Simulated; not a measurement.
The structure below was handed to an optimiser as a first guess. Ga2(mu-H)2Cl4 (bonds counted by distance in this start: 4 Cl–Ga, 1 Ga–Ga, 2 Ga–H), reference geometry (rough xTB geometry).

```xyz
8

Ga     1.3762    -0.4170    -0.0067
Ga    -1.3850     0.4256     0.0073
H     -0.1721     1.4504    -0.0056
Cl     2.2353     0.0599     1.8158
Cl     2.2530     0.0474    -1.8247
H      0.1943    -1.4686    -0.0146
Cl    -2.2417    -0.0415     1.8319
Cl    -2.2601    -0.0563    -1.8033
```
Charge 0, spin multiplicity 1.

**Question.** Does this structure survive relaxation with PBE0/def2-TZVP, restricted, and what comes out?

**Answer.** After 9 energy evaluations the energy has fallen by 34.83 kJ/mol and the doubly hydrogen-bridged structure survives, its two lopsided bridges becoming symmetric. Newly counted as bonds: Ga1–H3 (2.43 → 1.76 Å), Ga2–H6 (2.47 → 1.76 Å). The end point (D2h): minimum.

Final geometry:
```xyz
8

Ga     1.2769    -0.0061    -0.0037
Ga    -1.2769     0.0062     0.0037
H      0.0058     1.2080    -0.0029
Cl     2.2726    -0.0067     1.8672
Cl     2.2620    -0.0153    -1.8802
H     -0.0058    -1.2079     0.0026
Cl    -2.2616     0.0152     1.8804
Cl    -2.2730     0.0067    -1.8670
```

Another start of this set ends 72.7 kJ/mol lower at this level (bonds 6 Cl–Ga, 2 Ga–H; C2v). Bonds are judged by distance (1.2 times the sum of covalent radii, 1.32 for bridging hydrogen, 1.5 where pieces are held stiffly; atoms across a flat four-ring of two O, N, S or halogen bridges, and doubly bridged s-block atoms, are not joined).
